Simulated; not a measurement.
All-electron atom: Md LIV in [Kr] 4d10 4f2. Method: scalar-relativistic Kohn-Sham, LDA (Slater exchange, VWN5 correlation), spin-polarised, spherical densities, finite nucleus; open shells are filled with parallel spins first (spin-orbit coupling, left out, can overturn this in heavy ions); Fermi nuclear charge, rms radius 5.89 fm (estimated from 0.836 A^(1/3) + 0.57 fm); computed with a radial shooting solver on a logarithmic mesh with Libxc functionals.

Unscreened Slater integrals over Kohn-Sham orbitals (cm^-1). They are taken over the spin-up orbitals.

integral,value
"F0(4f,4f)",767150
"F2(4f,4f)",414020
"F4(4f,4f)",272260
"F6(4f,4f)",199900
"F0(4f,4d)",723940
"F2(4f,4d)",359300
"F4(4f,4d)",232890
"G1(4f,4d)",355810
"G3(4f,4d)",249660
"G5(4f,4d)",184730
"F0(4f,4p)",724620
"F2(4f,4p)",364160
"G2(4f,4p)",281200
"G4(4f,4p)",208610
"F0(4f,4s)",753610
"G3(4f,4s)",267570
"F0(4d,4d)",700560
"F2(4d,4d)",355760
"F4(4d,4d)",242290
"F0(4d,4p)",700280
"F2(4d,4p)",357160
"G1(4d,4p)",444630
"G3(4d,4p)",284640
"F0(4d,4s)",723740
"G2(4d,4s)",358910
"F0(4p,4p)",702130
"F2(4p,4p)",363850
"F0(4p,4s)",725090
"G1(4p,4s)",479760
"F0(4s,4s)",751810

Derived for the open shells (J is the average intra-shell exchange parameter used in DFT+U). 4f: F4/F2 = 0.658, F6/F2 = 0.483, J = (286 F2 + 195 F4 + 250 F6)/6435 = 34420 cm^-1.

The calculation behind this took 0.21 s of wall time on one thread (processor not recorded).
